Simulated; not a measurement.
A set of 12 reactions (redistribution), with CCSD(T)/CBS values in kJ/mol:

| reaction | ΔE |
| --- | --- |
| `Cl[SiH2][O][GeH3]` + `C[NH][Al]([F])[F]` → `F[SiH2][O][GeH3]` + `C[NH][Al]([F])[Cl]` | -23.5 |
| `BCCOC` + `[SiH3][Se][GeH3]` → `B[Se][GeH3]` + `COCC[SiH3]` | -16.0 |
| `CB(O)C(=N)S` + `OCN[SiH2]F` → `CB(O)CO` + `N=C(S)N[SiH2]F` | -11.3 |
| `C=[CH][Zn][SiH3]` + `BO[SiH2]N` → `B[O][Zn][SiH3]` + `C=C[SiH2]N` | 23.4 |
| `C[SiH2]OCN` + `C#[C][GaH2]` → `NCO[SiH3]` + `C#[C][GaH][CH3]` | -10.0 |
| `CN(C)BO` + `C=C[O][AlH2]` → `BN(C)C` + `C=C[O][AlH][OH]` | -34.5 |
| `CN(C)BO` + `BCBS` → `BCBO` + `CN(C)BS` | 6.3 |
| `Cl[SiH2][O][GeH3]` + `CCO[SiH3]` → `[SiH3][O][GeH3]` + `CCO[SiH2]Cl` | 1.9 |
| `C=C(S)[SeH]` + `CSC#[C][AlH2]` → `CSC#C[SeH]` + `C=[C]([AlH2])S` | 54.5 |
| `C[SiH2]OCN` + `[AlH2][S][AlH][SiH3]` → `C[SiH2][AlH][S][AlH2]` + `NCO[SiH3]` | -0.5 |
| `Cl[SiH2][O][GeH3]` + `BN([SiH3])[SiH2][SiH3]` → `BN([SiH2][SiH3])[SiH2]Cl` + `[SiH3][O][GeH3]` | 7.6 |
| `N#[C][Sn]([Cl])([C]#N)[C]#N` + `C=C[SiH](F)Cl` → `N#[C][Sn]([Cl])([Cl])[C]#N` + `C=C[SiH](F)C#N` | -9.2 |

Isolated molecules relaxed with PBE0-D4/def2-TZVP; ΔE leaves out vibrations. CCSD(T)/CBS is the MP2 limit (def2-TZVPP, def2-QZVPP) plus CCSD(T) − MP2 in def2-TZVPP, frozen cores. This one scheme is used for every species. Functionals use def2-TZVPP. def2 core potentials past Kr. For Ga, Ge, Se, Sn outer-core shells are correlated without core-valence functions, which leaves a few kJ/mol of doubt a bond. Scalar relativity is left out up to krypton. One conformer a species, not always the lowest. Close contacts that the SMILES don't draw, and that count in the energies: H···Al 2.01 Å in `[AlH2][S][AlH][SiH3]`.

**Question.** Give the mean, mean absolute and largest difference (level minus CCSD(T)/CBS, kJ/mol) for: PBE-D4, r2SCAN-D4, PBE0-D4, ωB97X-V, ωB97M-V, B2PLYP, PBE, PBE0, HF/def2-TZVPP, MP2/def2-TZVPP, CCSD/def2-TZVPP, MP2/def2-QZVPP, MP2/CBS(def2), CCSD/CBS(def2). (Estimate.)

**Answer.** The calculation gave: 
```json
{"level": "PBE-D4", "mean": "-0.2", "mean absolute": "4.1", "largest": "9.6"}
{"level": "r2SCAN-D4", "mean": "-0.4", "mean absolute": "3.4", "largest": "-10.6"}
{"level": "PBE0-D4", "mean": "0.4", "mean absolute": "3.8", "largest": "10.3"}
{"level": "ωB97X-V", "mean": "0.1", "mean absolute": "2.7", "largest": "6.8"}
{"level": "ωB97M-V", "mean": "1.0", "mean absolute": "2.9", "largest": "6.0"}
{"level": "B2PLYP", "mean": "-1.2", "mean absolute": "2.3", "largest": "-6.6"}
{"level": "PBE", "mean": "-0.6", "mean absolute": "3.8", "largest": "-10.3"}
{"level": "PBE0", "mean": "0.2", "mean absolute": "3.8", "largest": "10.2"}
{"level": "HF/def2-TZVPP", "mean": "-1.0", "mean absolute": "7.3", "largest": "-19.7"}
{"level": "MP2/def2-TZVPP", "mean": "-0.3", "mean absolute": "2.2", "largest": "5.0"}
{"level": "CCSD/def2-TZVPP", "mean": "-0.1", "mean absolute": "1.8", "largest": "-4.6"}
{"level": "MP2/def2-QZVPP", "mean": "-0.3", "mean absolute": "1.5", "largest": "-3.8"}
{"level": "MP2/CBS(def2)", "mean": "-0.2", "mean absolute": "1.7", "largest": "-3.8"}
{"level": "CCSD/CBS(def2)", "mean": "0.0", "mean absolute": "1.0", "largest": "3.3"}
```

The largest T1 diagnostic in the set is 0.016, for `B[O][Zn][SiH3]` (customary mark 0.02).

CCSD(T)/CBS is a level of theory with its own doubt, and the functionals carry their triple-zeta basis error, so these figures describe this set and don't rank the functionals.

Wall-clock times of runs on species here (6 to 15 atoms): PBE-D4/def2-TZVPP single point (42 runs), 0.85 to 10 s each on 2 to 4 threads, plus one NVIDIA H100 GPU for one of the runs; r2SCAN-D4/def2-TZVPP single point (42 runs), 1.6 to 15 s each on 2 to 4 threads, plus one NVIDIA H100 GPU for one of the runs; B97M-V/def2-TZVPP single point (37 runs), 2.5 to 24 s each on 2 to 4 threads; CCSD(T)/def2-QZVPP single point, 18 s on one NVIDIA H100 GPU, with 2 threads; PBE0-D4/def2-TZVP relaxation (42 runs), 4.6 s to 5.7 min each on 2 to 4 threads, plus one NVIDIA H100 GPU for one of the runs; PBE0-D4/def2-TZVP vibrational analysis (37 runs), 25 s to 7.6 min each on 2 to 4 threads. They ran on various AMD EPYC, Arm Neoverse and Intel Xeon processors (where recorded). Some hosts and some GPUs were shared, so the times are rough. The program was a development build.
